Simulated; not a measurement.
Reactions of H$_{5}$NSiTe (`N[SiH2][TeH]`).

Isolated molecules relaxed with PBE0-D4/def2-TZVP; ΔE leaves out vibrations. CCSD(T)/CBS is the MP2 limit (def2-TZVPP, def2-QZVPP) plus CCSD(T) − MP2 in def2-TZVPP, frozen cores. This one scheme is used for every species. Elements past krypton have def2 core potentials. For I, Te outer-core shells are correlated without core-valence functions, which leaves a few kJ/mol of doubt a bond. One conformer a species, not always the lowest.

(1) Order these by ΔE at CCSD(T)/CBS, lowest first. (Best estimate.)
A. `N[SiH2][TeH]` + `C=N` → `C=N[SiH2][TeH]` + NH₃
B. `N[SiH2][TeH]` + `CSB(C)N` → `C[SiH](N)[TeH]` + `CB(N)S`
C. `N[SiH2][TeH]` + PH₃ → `P[TeH]` + `N[SiH3]`
D. `N[SiH2][TeH]` + `CBN` → `CB(N)[TeH]` + `N[SiH3]`
E. `N[SiH2][TeH]` + `C=CCI` → `N[SiH2]I` + `C=CC[TeH]`
F. `N[SiH2][TeH]` + `OCF` → `OC(F)[TeH]` + `N[SiH3]`
G. `N[SiH2][TeH]` + H–F → `F[SiH2][TeH]` + NH₃

Largest T1 diagnostic: 0.013, for PH₃.

## Answers

(1) G (-77.0 kJ/mol), B (-58.9 kJ/mol), E (-37.9 kJ/mol), A (+3.7 kJ/mol), D (+17.6 kJ/mol), C (+37.3 kJ/mol), F (+113.5 kJ/mol).

Wall-clock times of runs on species here: CCSD(T)/def2-TZVPP single point (19 runs), 0.25 s to 2.8 min each. They ran on 2 to 4 threads of various AMD EPYC, Arm Neoverse and Intel Xeon processors (where recorded), plus one NVIDIA H100 GPU for one of the runs. Some shared hosts and GPUs; development build.
